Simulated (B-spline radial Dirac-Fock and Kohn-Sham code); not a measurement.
**Ionisation of each subshell: Bk³⁴⁺**

System: Bk³⁴⁺ in the configuration 1s2 2s2 2p6 3s2 3p6 3d10 4s2 4p6 4d10 4f14 5s2 5p1; nuclear rms radius 5.8153 fm (A = 247).

Method: ΔSCF Dirac-Fock with Breit, self-energy and vacuum polarisation, finite nucleus, configuration average. Computed with a radial finite-basis atomic code. Correlation energy is missing from these numbers. Energies are counted from the vacuum level.

All terms are in eV, carry their sign (relaxation lowers the binding energy) and add up to the binding energy; ⟨r⟩ is the mean radius of the orbital in the initial state.

```csv
subshell,−ε (Koopmans),relaxation,Gaunt,retardation,QED,binding energy,⟨r⟩ (bohr)
1s,133643.3,-91.50,-640.12,62.08,-309.93,132663.8,0.013
2s,26539.8,-48.34,-80.56,6.43,-53.18,26364.1,0.052
2p1/2,25653.9,-54.42,-134.88,12.26,-5.63,25471.2,0.042
2p3/2,20648.6,-47.42,-83.12,20.39,-7.30,20531.1,0.053
3s,7672.5,-21.80,-16.95,1.45,-12.54,7622.6,0.135
3p1/2,7268.9,-23.43,-27.84,2.10,-1.73,7218.0,0.127
3p3/2,6084.6,-19.83,-16.83,4.32,-2.03,6050.2,0.146
3d3/2,5460.5,-23.40,-12.83,1.36,0.80,5426.4,0.126
3d5/2,5229.0,-22.23,-9.25,1.47,0.24,5199.2,0.131
4s,2793.7,-5.18,-4.61,0.45,-3.47,2780.9,0.291
4p1/2,2606.1,-5.44,-7.34,0.58,-0.42,2593.5,0.289
4p3/2,2278.9,-4.05,-4.24,1.18,-0.52,2271.3,0.323
4d3/2,1984.5,-4.46,-2.80,0.30,0.23,1977.8,0.316
4d5/2,1924.3,-4.06,-1.91,0.34,0.09,1918.8,0.327
4f5/2,1539.7,-4.97,-0.73,0.03,0.23,1534.3,0.307
4f7/2,1523.2,-4.73,-0.30,0.03,0.16,1518.4,0.312
5s,1316.8,-0.56,-1.56,0.16,-1.12,1313.7,0.558
5p,1172.7,-0.42,-1.74,0.34,-0.15,1170.8,0.618
```

For the deepest level, K (1s), the Breit terms make up -0.436 % of the binding energy, QED -0.234 % and orbital relaxation -0.069 %.

Spin-orbit splittings: 2p 4940.1 eV, 3p 1167.8 eV, 3d 227.2 eV, 4p 322.2 eV, 4d 59.00 eV, 4f 15.87 eV.

Going to the tabulated ground configuration of the next ion removes an electron from O2,3 (5p), computed at 1170.8 eV. NIST lists 1240 ± 60 eV as the ionisation energy of this species (theoretical), +69.23 eV from the computed value. Where a p, d or f shell is open in either ion the computed value averages over both j values and all terms, while the table refers to the lowest levels; that difference holds spin-orbit splitting (largest in heavy or highly charged ions), term energies where several electrons share open shells, and correlation, and it can reach 10 % or more.
